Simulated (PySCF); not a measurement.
Cost against size for one kind of job: GIAO PBE0/pcSseg-1 NMR shielding, non-relativistic, gas phase in PySCF 2.14.0, density-fitted response routines; work: shieldings, ring-centre shieldings, charges and field gradients. Hardware: Arm Neoverse N1, one thread, no GPU, on a shared host. The host was shared with other jobs, so the times are rough. Peak memory is the resident size of the whole Python process, interpreter and libraries included.

```tsv
species (SMILES)	atoms	electrons	basis functions	SCF cycles	wall time	peak memory
[H]/N=C\[C@H]1CCCOC1=O	18	68	198	15	?	?
[H]/N=C\[C@H]1COCCC1=O	18	68	198	14	55 s	0.86 GiB
OB(O)c1ccc(S)cn1	16	80	207	14	?	?
CC1([Si](C)(N)N)CC1	22	72	213	12	74 s	1.0 GiB
CN(C)[C@H]1CCN[SiH2]1	22	72	213	12	76 s	1.1 GiB
CC1(OC(F)F)C[Se]C1	17	98	217	12	69 s	1.1 GiB
Cc1ccn(C2CCC2)n1	22	74	230	14	74 s	0.97 GiB
NCCNc1ccccc1	22	74	230	14	86 s	1.0 GiB
B[C@@]1([SiH](C)C)C[C@@H]1CF	23	78	230	13	85 s	1.1 GiB
```

Estimate the withheld figures.

`[H]/N=C\[C@H]1CCCOC1=O`: 58 s, 0.87 GiB; `OB(O)c1ccc(S)cn1`: 60 s, 0.95 GiB.
